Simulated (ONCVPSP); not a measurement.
What one change does to a pseudopotential (curium (Cm), ONCV)

* Element: curium (Cm)
* Generator: ONCVPSP 4.0.1
* Type: optimised norm-conserving Vanderbilt (ONCV)
* Functional: PBEsol
* Relativity: scalar-relativistic
* Frozen core: [Xe] 4f14 5d10
* Valence charge: 18
* Reference configuration: 5f7 6s2 6p6 6d1 7s1 (charge +1)
* Partial waves: 6s+7s: rc 1.90 bohr, ncon 4, nbas 7, qcut 5.4 1/bohr, 2 projectors; 6p: rc 2.15 bohr, ncon 4, nbas 8, qcut 6.1 1/bohr, 3 projectors, debl 1 Ha; 6d: rc 2.95 bohr, ncon 4, nbas 9, qcut 6.3 1/bohr, 3 projectors, debl 2.9 Ha; 5f: rc 1.75 bohr, ncon 5, nbas 10, qcut 8.5 1/bohr, 2 projectors, debl 1 Ha
* Local potential: polynomial inside 1.35 bohr (lpopt 5, dvloc0 -1 Ha)
* Core correction: Teter function, fcfact 5.75, rcfact 1.2

In the p channel the program set the typed energies aside and used -1.192, 0.250, 1.250 Ha.

All-electron outer shells of the reference configuration (PBEsol, scalar-relativistic, ld1.x):

| shell | level (eV) | outermost node (bohr) | outermost maximum (bohr) |
| --- | --- | --- | --- |
| 5d | -127.42 | 0.40 | 0.73 |
| 6s | -62.57 | 0.72 | 1.23 |
| 6p | -32.42 | 0.82 | 1.49 |
| 5f | -13.24 | 0.40 | 0.91 |
| 7s | -9.92 | 1.60 | 3.11 |
| 6d | -7.87 | 0.98 | 2.19 |

Change: p: rc 1.56.

Cutoffs: the cutoffs (Ha) at which the residual kinetic energy of the hardest occupied pseudo-wave falls to 1 and 0.1 mHa per electron; they do not see the model core or the augmentation charge, which bear on the density cutoff. Errors are all-electron minus pseudo energies relative to the spin-unpolarised reference configuration.

Problem. What does the change do?

Solution. The potential gets neither clearly harder nor softer (36 Ha and 120 Ha → 36 Ha and 120 Ha); the bound ghosts move from s to p, s; of the 4 tests that both files solve, the error grows in 0 and shrinks in 1 by more than 15 % and 0.3 meV (median size 5.5 → 5.6 meV).

| quantity | base | changed |
| --- | --- | --- |
| cutoff, loose | 36 Ha | 36 Ha |
| cutoff, tight | 120 Ha | 120 Ha |
| loose cutoff by channel | s 13 Ha, p 13 Ha, d 5.9 Ha, f 36 Ha | s 13 Ha, p 17 Ha, d 5.9 Ha, f 36 Ha |
| bound ghosts | s | s, p |
| GHOST(+) flags under 300 eV | p at 154.7 eV | none |
| error for 5f7 6s2 6p6 6d1 7s2, meV [ΔE -7.18 eV] | +3.8 | +3.8 |
| error for 5f7 6s2 6p6 6d1 7s0, meV [ΔE 12.81 eV] | -7.3 | -7.3 |
| error for 5f7 6s2 6p6 6d0 7s0, meV [ΔE 31.51 eV] | -18 | -17 |
| error for 5f7 6s2 6p6 6d0 7s2 7p1, meV [ΔE -5.78 eV] | -2.4 | -1.5 |
| s: phases at 1.92 bohr within 0.05 rad from the reference energy up to (Ha; the scan ends near 5) | to the end of the scan | to the end of the scan |
| d: phases at 3.00 bohr within 0.05 rad from the reference energy up to (Ha; the scan ends near 5) | to the end of the scan | to the end of the scan |
| f: phases at 1.78 bohr within 0.05 rad from the reference energy up to (Ha; the scan ends near 5) | to the end of the scan | to the end of the scan |
| rms error of d²Exc/dni dnj with the model core, mHa | 1.78 | 1.77 |

 A true bound ghost makes a file unfit for plane-wave use even where its test errors are small: the radial tests pick states by their node count and pass the ghost by.

Run times: of two timed runs behind this, the shorter needed 7.5 s of wall time and the longer 8.5 s, on one thread (processor not recorded).
